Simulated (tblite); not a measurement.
A geometry optimisation, step by step.

Species: C3H11GeN.
Bonds: C1–N2, N2–Ge3, Ge3–C4, Ge3–C5. Hydrogens: H6, H7, H8 on C1; H9 on N2; H10 on Ge3; H11, H12, H13 on C4; H14, H15, H16 on C5.

Computed with GFN2-xTB (tblite), gas phase: L-BFGS steps from a force-field or distance-geometry start until the largest atomic force falls under 0.01 eV/Å. 11 of its 87 geometries are shown.

Step 0: E = -458.4979 eV, largest atomic force 1.085 eV/Å
```
atom  x, y, z in Å  |  force x, y, z in eV/Å
C1      2.313    0.157    0.073    0.219   0.545   0.165
N2      1.153   -0.307    0.835   -0.045   0.576   0.178
Ge3    -0.322   -0.434   -0.281   -0.206  -0.482  -0.256
C4     -0.924    1.357   -0.806   -0.432   0.371   0.035
C5     -1.775   -1.333    0.664   -0.404  -0.305   0.311
H6      2.104    1.167   -0.356    0.483  -0.541   0.023
H7      3.191    0.230    0.737   -0.257  -0.014  -0.226
H8      2.547   -0.552   -0.737   -0.208   0.306   0.340
H9      0.941    0.410    1.566    0.287  -0.840  -0.624
H10     0.031   -1.244   -1.548    0.128   0.183   0.369
H11    -1.846    1.267   -1.413    0.647   0.310   0.362
H12    -1.142    1.940    0.116    0.079  -0.240  -0.752
H13    -0.134    1.852   -1.377   -0.406   0.122   0.066
H14    -2.654   -1.406   -0.011    0.522  -0.042   0.644
H15    -2.043   -0.744    1.566    0.027  -0.570  -0.567
H16    -1.447   -2.348    0.962   -0.434   0.621  -0.068
```

Step 9: E = -458.7101 eV, largest atomic force 0.176 eV/Å
```
atom  x, y, z in Å  |  force x, y, z in eV/Å
C1      2.344    0.194    0.071   -0.011  -0.045   0.022
N2      1.149   -0.282    0.752   -0.038   0.050  -0.055
Ge3    -0.357   -0.439   -0.296   -0.094  -0.019   0.017
C4     -0.943    1.384   -0.838   -0.048  -0.007  -0.019
C5     -1.800   -1.369    0.695    0.022   0.047  -0.018
H6      2.244    1.189   -0.391   -0.021  -0.090   0.095
H7      3.183    0.227    0.768   -0.021  -0.069  -0.051
H8      2.553   -0.527   -0.721    0.140   0.105   0.019
H9      0.962    0.277    1.576    0.095  -0.016   0.061
H10     0.110   -1.244   -1.492   -0.025   0.001   0.013
H11    -1.845    1.347   -1.436   -0.055   0.029  -0.049
H12    -1.154    1.959    0.061   -0.029   0.030  -0.021
H13    -0.180    1.912   -1.404   -0.004  -0.059   0.003
H14    -2.676   -1.446    0.055    0.029  -0.022   0.046
H15    -2.081   -0.800    1.579    0.020  -0.028  -0.020
H16    -1.515   -2.370    1.008    0.041   0.093  -0.043
```

Step 17: E = -458.7296 eV, largest atomic force 0.128 eV/Å
```
atom  x, y, z in Å  |  force x, y, z in eV/Å
C1      2.357    0.188    0.077    0.020  -0.013  -0.005
N2      1.140   -0.281    0.725    0.073  -0.016  -0.027
Ge3    -0.379   -0.417   -0.301   -0.058  -0.071   0.089
C4     -0.980    1.391   -0.861    0.005   0.063  -0.025
C5     -1.802   -1.361    0.702    0.023   0.008   0.015
H6      2.268    1.196   -0.354    0.053  -0.051   0.084
H7      3.181    0.185    0.794   -0.041   0.006  -0.041
H8      2.604   -0.502   -0.732   -0.047   0.041   0.025
H9      1.009    0.221    1.594   -0.057  -0.026   0.025
H10     0.101   -1.241   -1.473   -0.036   0.001  -0.070
H11    -1.876    1.381   -1.469   -0.030  -0.067  -0.035
H12    -1.184    1.981    0.029   -0.027   0.035   0.022
H13    -0.196    1.892   -1.419    0.020   0.044  -0.054
H14    -2.688   -1.464    0.078    0.070   0.009   0.037
H15    -2.083   -0.805    1.594    0.025  -0.025  -0.033
H16    -1.482   -2.355    1.004    0.008   0.063  -0.009
```

Step 26: E = -458.7530 eV, largest atomic force 0.141 eV/Å
```
atom  x, y, z in Å  |  force x, y, z in eV/Å
C1      2.381    0.170    0.114    0.031   0.027  -0.008
N2      1.143   -0.322    0.699    0.038   0.061  -0.050
Ge3    -0.393   -0.370   -0.312   -0.025  -0.086   0.109
C4     -1.019    1.422   -0.909    0.019  -0.001  -0.027
C5     -1.763   -1.336    0.734    0.003  -0.008  -0.010
H6      2.343    1.217   -0.214   -0.079   0.010   0.013
H7      3.199    0.087    0.832   -0.035  -0.114   0.004
H8      2.613   -0.444   -0.757   -0.013   0.026   0.031
H9      1.007    0.083    1.617   -0.006   0.000  -0.015
H10    -0.007   -1.204   -1.514    0.041   0.029  -0.029
H11    -1.902    1.334   -1.530   -0.040  -0.010  -0.024
H12    -1.263    2.053   -0.059    0.004  -0.016   0.026
H13    -0.248    1.918   -1.490    0.027   0.045  -0.027
H14    -2.651   -1.477    0.124    0.001  -0.005   0.031
H15    -2.057   -0.804    1.636    0.051   0.007  -0.044
H16    -1.390   -2.316    1.019   -0.019   0.033   0.020
```

Step 34: E = -458.7618 eV, largest atomic force 0.115 eV/Å
```
atom  x, y, z in Å  |  force x, y, z in eV/Å
C1      2.380    0.166    0.131    0.070  -0.003  -0.020
N2      1.132   -0.331    0.680    0.044   0.007  -0.061
Ge3    -0.399   -0.361   -0.323   -0.038  -0.004  -0.032
C4     -1.032    1.428   -0.943   -0.016  -0.028   0.019
C5     -1.744   -1.332    0.748   -0.019   0.016   0.008
H6      2.368    1.235   -0.119   -0.018  -0.017   0.041
H7      3.184   -0.011    0.844    0.046   0.001   0.004
H8      2.604   -0.389   -0.779   -0.052   0.011  -0.030
H9      1.009    0.027    1.616   -0.071   0.026   0.086
H10    -0.009   -1.162   -1.543    0.045  -0.051  -0.035
H11    -1.916    1.313   -1.563    0.010   0.026   0.006
H12    -1.292    2.056   -0.094    0.008   0.008  -0.023
H13    -0.271    1.939   -1.530   -0.029  -0.046   0.053
H14    -2.647   -1.491    0.167   -0.001   0.004   0.004
H15    -2.013   -0.776    1.643    0.009   0.006  -0.006
H16    -1.361   -2.302    1.053    0.012   0.042  -0.013
```

Step 43: E = -458.7697 eV, largest atomic force 0.060 eV/Å
```
atom  x, y, z in Å  |  force x, y, z in eV/Å
C1      2.377    0.163    0.146    0.027   0.006  -0.030
N2      1.120   -0.334    0.672    0.010   0.006  -0.042
Ge3    -0.396   -0.371   -0.355   -0.047  -0.006   0.036
C4     -1.049    1.415   -0.958    0.011  -0.004  -0.003
C5     -1.731   -1.319    0.753    0.012   0.003  -0.005
H6      2.393    1.249   -0.015    0.005  -0.015   0.029
H7      3.193   -0.096    0.825   -0.016  -0.002  -0.011
H8      2.560   -0.323   -0.812   -0.005   0.022  -0.003
H9      0.974    0.007    1.612   -0.008   0.018   0.042
H10     0.035   -1.158   -1.577   -0.022  -0.032   0.027
H11    -1.930    1.310   -1.584    0.010  -0.002   0.007
H12    -1.309    2.043   -0.109    0.001  -0.025   0.008
H13    -0.284    1.927   -1.535    0.001   0.009  -0.009
H14    -2.654   -1.494    0.208    0.032   0.013  -0.007
H15    -1.969   -0.732    1.637   -0.003  -0.006  -0.023
H16    -1.338   -2.277    1.081   -0.009   0.014  -0.015
```

Step 52: E = -458.7731 eV, largest atomic force 0.052 eV/Å
```
atom  x, y, z in Å  |  force x, y, z in eV/Å
C1      2.381    0.169    0.151    0.004   0.009  -0.012
N2      1.117   -0.323    0.660    0.005  -0.032  -0.009
Ge3    -0.397   -0.371   -0.362   -0.033  -0.034   0.022
C4     -1.054    1.409   -0.972    0.005  -0.002   0.000
C5     -1.724   -1.309    0.757    0.004   0.010  -0.013
H6      2.426    1.260    0.058    0.001   0.019   0.009
H7      3.194   -0.154    0.804    0.012  -0.010  -0.007
H8      2.539   -0.262   -0.838    0.001   0.012   0.007
H9      0.966   -0.008    1.609    0.028   0.028   0.032
H10     0.023   -1.196   -1.558    0.000  -0.003  -0.029
H11    -1.934    1.308   -1.597   -0.005  -0.014  -0.004
H12    -1.316    2.022   -0.113   -0.004   0.012   0.005
H13    -0.292    1.932   -1.543    0.015   0.005  -0.005
H14    -2.644   -1.489    0.208    0.008   0.003   0.017
H15    -1.964   -0.715    1.636   -0.018  -0.026  -0.013
H16    -1.328   -2.265    1.088   -0.023   0.022   0.001
```

Step 60: E = -458.7746 eV, largest atomic force 0.033 eV/Å
```
atom  x, y, z in Å  |  force x, y, z in eV/Å
C1      2.385    0.175    0.148    0.001  -0.001   0.004
N2      1.123   -0.322    0.664    0.004  -0.007  -0.010
Ge3    -0.393   -0.381   -0.358   -0.017   0.018   0.022
C4     -1.046    1.401   -0.972   -0.016   0.002   0.006
C5     -1.732   -1.308    0.757   -0.007   0.003   0.003
H6      2.435    1.270    0.090   -0.001  -0.006  -0.010
H7      3.204   -0.172    0.781    0.009   0.001   0.001
H8      2.529   -0.228   -0.854   -0.015   0.018   0.004
H9      0.976    0.007    1.609    0.004  -0.011  -0.007
H10     0.018   -1.211   -1.556    0.008   0.011   0.005
H11    -1.929    1.299   -1.595    0.007  -0.020  -0.024
H12    -1.316    2.012   -0.114    0.017   0.011   0.010
H13    -0.287    1.930   -1.542   -0.001  -0.021   0.010
H14    -2.650   -1.485    0.204    0.011  -0.009  -0.017
H15    -1.981   -0.714    1.632    0.011   0.006   0.005
H16    -1.344   -2.264    1.094   -0.015   0.004  -0.001
```

Step 69: E = -458.7758 eV, largest atomic force 0.031 eV/Å
```
atom  x, y, z in Å  |  force x, y, z in eV/Å
C1      2.388    0.184    0.148   -0.007  -0.007   0.004
N2      1.130   -0.324    0.662   -0.005   0.005   0.003
Ge3    -0.393   -0.382   -0.349   -0.014   0.016   0.022
C4     -1.049    1.393   -0.975    0.003   0.004  -0.002
C5     -1.738   -1.304    0.762   -0.004  -0.004   0.003
H6      2.453    1.279    0.143   -0.011  -0.006  -0.007
H7      3.214   -0.207    0.747    0.015   0.008   0.006
H8      2.510   -0.170   -0.875   -0.017   0.005   0.000
H9      0.988   -0.012    1.614    0.016  -0.014   0.003
H10     0.016   -1.208   -1.548    0.011  -0.014  -0.017
H11    -1.922    1.279   -1.609    0.006   0.003   0.001
H12    -1.324    2.016   -0.127    0.000  -0.006  -0.003
H13    -0.282    1.913   -1.543    0.000   0.003  -0.005
H14    -2.648   -1.483    0.198    0.003   0.002   0.000
H15    -1.994   -0.705    1.632   -0.002   0.003  -0.004
H16    -1.358   -2.260    1.109    0.005   0.002  -0.003
```

Step 77: E = -458.7764 eV, largest atomic force 0.020 eV/Å
```
atom  x, y, z in Å  |  force x, y, z in eV/Å
C1      2.384    0.188    0.143   -0.010  -0.001  -0.004
N2      1.134   -0.325    0.669    0.006  -0.010   0.010
Ge3    -0.391   -0.382   -0.339    0.002   0.005   0.019
C4     -1.042    1.392   -0.971    0.001  -0.008  -0.001
C5     -1.743   -1.306    0.762   -0.004   0.005  -0.008
H6      2.441    1.284    0.132   -0.003   0.003   0.001
H7      3.220   -0.193    0.734   -0.003   0.004   0.000
H8      2.494   -0.168   -0.880    0.008   0.002  -0.010
H9      1.004   -0.024    1.626   -0.006  -0.007   0.000
H10     0.024   -1.208   -1.538    0.002  -0.006  -0.003
H11    -1.913    1.276   -1.608    0.005   0.004  -0.007
H12    -1.321    2.018   -0.127    0.012   0.000  -0.007
H13    -0.272    1.907   -1.540   -0.010   0.010   0.006
H14    -2.647   -1.479    0.186   -0.006  -0.011   0.006
H15    -2.010   -0.706    1.629    0.007  -0.005   0.000
H16    -1.370   -2.264    1.111    0.000   0.014  -0.001
```

Step 86: E = -458.7767 eV, largest atomic force 0.010 eV/Å
```
atom  x, y, z in Å  |  force x, y, z in eV/Å
C1      2.381    0.190    0.143   -0.002   0.003  -0.002
N2      1.136   -0.334    0.672    0.000   0.002  -0.004
Ge3    -0.390   -0.382   -0.336    0.000   0.002   0.001
C4     -1.038    1.391   -0.975    0.000   0.000   0.001
C5     -1.745   -1.302    0.763    0.005   0.003   0.000
H6      2.434    1.286    0.146   -0.005   0.006   0.006
H7      3.222   -0.197    0.721    0.000   0.003   0.003
H8      2.484   -0.150   -0.887    0.002  -0.005  -0.003
H9      1.008   -0.042    1.631   -0.001  -0.004  -0.006
H10     0.026   -1.211   -1.533   -0.004  -0.003  -0.005
H11    -1.907    1.272   -1.613    0.002   0.003  -0.003
H12    -1.321    2.019   -0.133    0.003   0.000   0.002
H13    -0.270    1.909   -1.542    0.004  -0.004   0.002
H14    -2.649   -1.482    0.188    0.005  -0.004   0.006
H15    -2.012   -0.701    1.629   -0.002  -0.001   0.000
H16    -1.367   -2.257    1.115   -0.007   0.000   0.003
```

Question: Summarise the path.

Answer: The energy falls by 0.2788 eV from step 0 to step 86; nine tenths of that is first reached at step 25. It falls at every step. The largest force goes from 1.085 to 0.010 eV/Å. Among the bonds N2–H9 changes most, from 1.046 to 1.011 Å; the atoms move by 0.290 Å rms after alignment.

The cost below is that of the whole relaxation. Hardware: Arm Neoverse V1, one thread, shared host. Cost: 0.44 s of wall time.
